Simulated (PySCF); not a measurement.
Geometries of 5 isomers of C5H6O2, from PBE0-D3(BJ)/def2-SVP geometry optimisation, gas phase (PySCF). One conformer each, no zero-point energy, no frequencies.

Question: Which isomer lies lowest at this level?
A.
```xyz
13
angstrom
O     -2.241    0.134   -0.579
C     -1.589   -0.332    0.573
C     -0.110   -0.201    0.505
C      0.931   -1.083    0.475
C      2.121   -0.297    0.361
C      1.709    1.000    0.325
O      0.364    1.067    0.417
H     -1.958    1.044   -0.719
H     -1.959    0.183    1.484
H     -1.836   -1.398    0.685
H      0.854   -2.167    0.522
H      3.148   -0.652    0.309
H      2.234    1.948    0.241
```
B.
```xyz
13
angstrom
C     -2.023    0.447    0.268
O     -1.123   -0.629    0.412
C      0.168   -0.345    0.521
C      1.248   -1.169    0.666
C      2.378   -0.290    0.729
C      1.899    0.977    0.619
O      0.539    0.944    0.491
H     -1.984    1.125    1.136
H     -1.812    1.031   -0.643
H     -3.023    0.003    0.195
H      1.227   -2.253    0.719
H      3.423   -0.574    0.844
H      2.353    1.963    0.612
```
C.
```xyz
13
angstrom
C      2.093   -0.613   -0.047
C      1.205    0.311   -0.436
C     -0.236    0.362   -0.168
C     -0.979    1.390   -0.621
C     -0.900   -0.720    0.621
O     -0.338   -1.633    1.173
O     -2.234   -0.587    0.674
H      3.143   -0.509   -0.334
H      1.802   -1.472    0.557
H      1.562    1.155   -1.037
H     -2.051    1.442   -0.432
H     -0.516    2.200   -1.191
H     -2.551   -1.322    1.220
```
D.
```xyz
13
angstrom
C     -2.105   -1.609    0.093
C     -1.803   -0.347   -0.229
C     -0.454    0.163   -0.469
C     -0.201    1.442   -0.786
O      0.491   -0.836   -0.331
C      1.817   -0.669   -0.416
O      2.412    0.343   -0.628
H     -3.141   -1.911    0.260
H     -1.327   -2.369    0.200
H     -2.595    0.400   -0.332
H     -1.053    2.120   -0.863
H      0.802    1.822   -0.960
H      2.291   -1.659   -0.249
```
E.
```xyz
13
angstrom
O      1.293   -2.173   -0.431
C      0.730   -1.128   -0.251
C     -0.783   -0.932   -0.254
C     -1.043    0.448    0.339
C      0.287    1.195    0.299
O      0.423    2.374    0.476
C      1.402    0.207    0.008
H     -1.266   -1.769    0.271
H     -1.109   -0.998   -1.306
H     -1.815    1.041   -0.170
H     -1.344    0.392    1.399
H      2.000    0.527   -0.862
H      2.108    0.143    0.852
```

Answer: E. That is `O=C1CCC(=O)C1` (1,3-cyclopentanedione), 15.5 kcal/mol below the next.

```csv
SMILES,atoms numbered as above,E (Eh),relative (kcal/mol),relative (kJ/mol),dipole (D)
O=C1CCC(=O)C1,[O:1]=[C:2]1[CH2:3][CH2:4][C:5](=[O:6])[CH2:7]1,-343.95516,0.0,0.0,1.61
C=CC(=C)C(=O)O,[CH2:1]=[CH:2][C:3](=[CH2:4])[C:5](=[O:6])[OH:7],-343.93047,15.5,64.8,1.67
OCc1ccco1,[OH:1][CH2:2][c:3]1[cH:4][cH:5][cH:6][o:7]1,-343.92418,19.4,81.3,1.53
COc1ccco1,[CH3:1][O:2][c:3]1[cH:4][cH:5][cH:6][o:7]1,-343.91547,24.9,104.2,1.19
C=CC(=C)OC=O,[CH2:1]=[CH:2][C:3](=[CH2:4])[O:5][CH:6]=[O:7],-343.90795,29.6,123.9,1.73
```

As drawn, the highest has a C(=O)–O unit and a C=C bond outside aromatic rings, which the lowest lacks.

Time and hardware: 5 timed runs behind this (PBE0-D3(BJ)/def2-SVP geometry optimisation; inputs of 13 atoms) took 16 s to 2.2 min of wall time each (median 40 s), on one thread of Arm Neoverse V1 (where recorded). Some hosts were shared, so the times are rough.
